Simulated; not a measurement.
Exchange energies: the exact (Fock) value of the Kohn-Sham orbitals and density-functional approximations, as 100 (|E| - |E exact|)/|E exact|, negative where the magnitude is too small. Species: In3+ [Kr] 4d10; Ac3+ [Rn]; Mo [Kr] 4d5 5s1. All-electron calculation, non-relativistic Kohn-Sham, exchange-only LDA, spin-polarised, spherical densities, point nucleus. Program: a radial shooting solver on a logarithmic mesh with Libxc functionals. Every spin shell is full or empty, so the densities are truly spherical. Functionals are evaluated on that one density, not self-consistently.

functional,In3+,Ac3+,Mo
exact (hartree),-153.005,-407.764,-119.645
LDA,-4.93,-3.67,-5.15
B88,0.00,+0.02,+0.09
RPBE,-0.25,-0.27,-0.16
WC,-0.90,-0.63,-0.87
G96,+0.33,+0.43,+0.39
EV93,-0.29,-0.59,-0.13
r2SCAN,-0.11,-0.24,-0.03
TASK,-2.23,-1.78,-2.30
MVS,+0.07,+0.02,+0.07

Time and hardware: 3 timed runs behind this took 0.27 to 0.41 s of wall time each, on one thread (processor not recorded).
